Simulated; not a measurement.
Basis-set extrapolation for C$_{2}$H$_{9}$ClN$_{2}$Si (`CC[Si](N)(N)Cl`) (PBE0-D4/def2-TZVP geometry, frozen core, the Gaussian-basis code of the program). Multiplicity 1, RHF reference.

|  | def2-TZVPP | def2-QZVPP |
| --- | --- | --- |
| HF | -938.558666 | -938.590091 |
| MP2 correlation | -1.091988 | -1.174932 |
| CCSD(T) correlation | -1.196755 | not run |

Energies in hartree. Use E(X) = E(∞) + A·exp(−7.88·√X) for Hartree–Fock and E(X) = E(∞) + B·X^(−2.97) for correlation, with X = 3 and 4, and add CCSD(T) minus MP2 of the smaller set to the MP2 limit.

Question: What is the CCSD(T) energy at the basis-set limit?

Answer: HF limit: -938.590091 + (-0.031425) × 0.13774 = -938.59442. MP2 limit: -1.174932 + (-0.082944) × 0.74074 = -1.23637. Higher-order term: -1.196755 − (-1.091988) = -0.10477. Total: -939.93556 hartree, 473.0 kJ/mol below CCSD(T)/def2-TZVPP.

Wall times of runs on this molecule (15 atoms): PBE0-D4/def2-TZVPP single point, 1.9 s; PBE0-D4/def2-TZVP relaxation, 17 s. They ran on one NVIDIA H100 GPU, with 2 threads of AMD EPYC 7R13. The hosts and some GPUs were shared, and the program was a development build.
